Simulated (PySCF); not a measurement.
## Simulated absorption spectrum

B(NHMe2)H3, C2H10BN.
Z-matrix (Å and degrees, PBE0-D3(BJ)/def2-SVP geometry), rows numbered from 1:
```
B 
N   1  1.6314
C   2  1.4666  1  111.85
C   2  1.4670  1  111.83  3  -126.66
H   2  1.0214  1  104.52  3   116.67
H   3  1.0964  2  108.92  1    56.39
H   3  1.0980  2  108.32  1   -61.07
H   3  1.1015  2  111.43  1   178.24
H   4  1.1014  2  111.39  1  -177.88
H   4  1.0964  2  108.91  1   -56.08
H   4  1.0980  2  108.32  1    61.42
H   1  1.2260  2  105.65  3   -56.80
H   1  1.2262  2  105.63  3  -176.69
H   1  1.2272  2  105.65  3    63.21
```

Level of theory: TDDFT wB97X-D/def2-SVPD, vertical, gas phase, core orbitals frozen in the response in PySCF 2.14.0, density-fitted response routines.

Computed states:

```tsv
state	E (eV)	f
S1	7.31	0.035
S2	7.45	0.043
S3	8.44	0.069
S4	8.50	0.058
S5	8.77	0.0029
S6	8.84	0.0027
S7	8.85	0.0001
S8	9.05	0.0008
S9	9.08	0.0073
S10	9.32	0.069
```

Each state is given a Gaussian of 0.4 eV full width at half maximum, with ε(max) = 2.175×10⁸ f / Δν̃ (Δν̃ the width in cm⁻¹). The width is an assumption, not a result. The curve ends short of the highest state used, and states not computed would add to its high-energy end.

Question: Give the broadened spectrum and its maxima.

Answer: 
```
λ (nm)  ε (L mol⁻¹ cm⁻¹)
 142.2              3304
 143.0              4539
 143.7              5722
 144.5              7009
 145.3              8003
 146.1              8511
 146.9              8432
 147.6              7901
 148.4              6882
 149.2              5611
 150.0              4290
 150.7              3223
 151.5              2196
 152.3              1411
 153.1               858
 153.8               533
 154.6               300
 155.4               174
 156.2               123
 156.9               126
 157.7               178
 158.5               288
 159.3               465
 160.0               686
 160.8              1021
 161.6              1446
 162.4              1952
 163.2              2516
 163.9              3029
 164.7              3596
 165.5              4098
 166.3              4489
 167.0              4711
 167.8              4811
 168.6              4741
 169.4              4514
 170.1              4207
 170.9              3764
 171.7              3262
 172.5              2740
 173.2              2293
 174.0              1819
 174.8              1400
 175.6              1046
 176.3               792
 177.1               561
 177.9               386
 178.7               259
 179.5               169
 180.2               113
 181.0                70
 181.8                42
 182.6                25
 183.3                15
 184.1                 9
 184.9                 5
```

Maxima: 168 nm (7.39 eV), ε about 4800, made up of S1 (44%) and S2 (56%); 146 nm (8.47 eV), ε about 8600, made up of S3 (54%) and S4 (45%) (ε in L mol⁻¹ cm⁻¹; maxima over ε = 5, shares over 10%).

Question: What would ε be at 8.47 eV, the highest of these maxima, with half the width (0.2 eV)?

Answer: About 16300 L mol⁻¹ cm⁻¹ against 8550, a factor of about 1.9; a lone state at its own centre would give exactly 2.

Question: Coming from long wavelengths, where does ε first pass 100 L mol⁻¹ cm⁻¹?

Answer: At about 180 nm (6.87 eV), 0.43 eV below S1.

The TDDFT wB97X-D/def2-SVPD run behind this (14 atoms in its input) took 45 s (wall time) on one thread of AMD EPYC, with a peak memory of 0.78 GiB. The host was shared, so the time is rough.
